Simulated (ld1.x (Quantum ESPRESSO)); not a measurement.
**Pseudopotential generation for silver (Ag): RRKJ, PBE, scalar-relativistic.**

| Quantity | Value |
| --- | --- |
| Element | Ag (Z = 47) |
| Generator | ld1.x (Quantum ESPRESSO) 7.5 |
| Type | norm-conserving RRKJ (Kleinman–Bylander form) |
| Functional | PBE |
| Relativity | scalar-relativistic |
| Frozen core | [Kr] |
| Valence charge | 11 |
| Reference configuration | 4d10 5s1 5p0 |
| Partial waves | 5s (bound): rc 2.00 bohr; 5p (bound, empty): rc 4.20 bohr; 4d (bound): rc 1.25 bohr |
| Local potential | all-electron potential smoothed inside 1.20 bohr (lloc = -1) |
| Core correction | a·sin(br)/r model core, default radius (core density twice the valence density) |
| rho0 | 0.02 |

All-electron outer shells of the reference configuration (PBE, scalar-relativistic, ld1.x):

```tsv
shell	level (eV)	outermost node (bohr)	outermost maximum (bohr)
4s	-95.05	0.44	0.82
4p	-58.57	0.44	0.87
4d	-7.44	0.43	1.04
5s	-4.40	1.11	2.49
5p	-0.74	1.25	3.86
```

Problem. Does this generation succeed?

Solution. No. ld1.x (Quantum ESPRESSO) 7.5 stopped with "compute_chi: n is too large": the Bessel-function wave could not be built (negative determinant in compute_phi), and the routine for χ then failed on it.

Run time: the run behind this lasted 0.14 s of wall time on one thread (processor not recorded).
